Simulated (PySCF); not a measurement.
Another site gives an ion 51755.24 eV lower (`O=[CH][GeH3]`) at the level PBE-D3(BJ)/def2-TZVP // TPSSh-D3(BJ)/def2-TZVP (PySCF).

Excitations are Tamm–Dancoff values on a coarser integration grid. The basis has no diffuse functions, so Rydberg states are missing or too high.

Z-matrix (Å, degrees):
```
B
O 1 1.3582
H 2 0.9669 1 113.32
O 1 1.3582 2 122.80 3 -0.03
H 4 0.9716 1 109.37 2 180.00
C 1 1.6068 2 119.78 3 179.96
O 6 1.2206 1 118.76 2 -179.96
H 6 1.1107 7 119.16 5 179.98
```
Charge 0, multiplicity 1.

Q: What is the computed HOMO–LUMO gap, T1 excitation (TDA), S1 excitation (TDA), LUMO, S1–T1 gap (TDA), total energy, dipole moment and HOMO (TPSSh-D3(BJ)/def2-TZVP (PySCF))?

A: 
```yaml
HOMO–LUMO gap: 4.10 eV
T1 excitation (TDA): 2.51 eV
S1 excitation (TDA): 3.30 eV
LUMO: -2.54 eV
S1–T1 gap (TDA): 0.79 eV
total_energy: -7909.08 eV
dipole_moment: 0.344 e·Å
HOMO: -6.64 eV
```
